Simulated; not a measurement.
Reactions of CH₅B₂FO (`BB(F)OC`).

Isolated molecules relaxed with PBE0-D4/def2-TZVP; ΔE leaves out vibrations. CBS: MP2 limit from def2 TZ/QZ plus the TZ coupled-cluster correction, frozen cores. This one scheme is used for every species. Functionals use def2-TZVPP. For As outer-core shells are correlated without core-valence functions, which leaves a few kJ/mol of doubt a bond. Scalar relativity is left out up to krypton. One conformer a species, not always the lowest. Close contacts that the SMILES don't draw, and that count in the energies: H···B 1.36 Å in `B[As](C)[SiH3]`; Cl···B 2.08 Å in `BC(C)(F)Cl`.

```
                                              reaction  CCSD/CBS(def2) (kJ/mol)  PBE-D4 (kJ/mol)  PBE0-D4 (kJ/mol)
 `BB(F)OC` + `C=C(O)[SiH3]` → `BOC(=C)[SiH3]` + `COBF`                     -172             -165              -167
       `BB(F)OC` + `CN[SiH3]` → `BN(C)[SiH3]` + `COBF`                     -176             -176              -175
`BB(F)OC` + `C[AsH][SiH3]` → `B[As](C)[SiH3]` + `COBF`                      -63              -95               -87
                  `BB(F)OC` + CH₃OH → `COB(F)OC` + BH₃                     -151             -133              -141
         `BB(F)OC` + `CB(N)Cl` → `COB(N)F` + `BB(C)Cl`                       14               16                14
 `BB(F)OC` + `[SiH3][SiH3]` → `B[SiH2][SiH3]` + `COBF`                      -15              -20               -18
         `BB(F)OC` + `CC(F)Cl` → `BC(C)(F)Cl` + `COBF`                      -35              -58               -49
```

(1) Give the CCSD(T)/CBS values in the same order. (Best estimate.)

Largest T1 diagnostic: 0.014, for `B[SiH2][SiH3]`.

## Answers

(1) Computed: -174, -180, -75, -149, 16, -16, -42 kJ/mol.

Wall times of runs on species here (4 to 12 atoms): PBE-D4/def2-TZVPP single point (18 runs), 0.65 to 4.6 s each; PBE0-D4/def2-TZVP vibrational analysis (15 runs), 3.5 s to 3.8 min each. They ran on 2 to 4 threads of various AMD EPYC, Arm Neoverse and Intel Xeon processors (where recorded). Some hosts were shared, so the times are rough. The program was a development build.
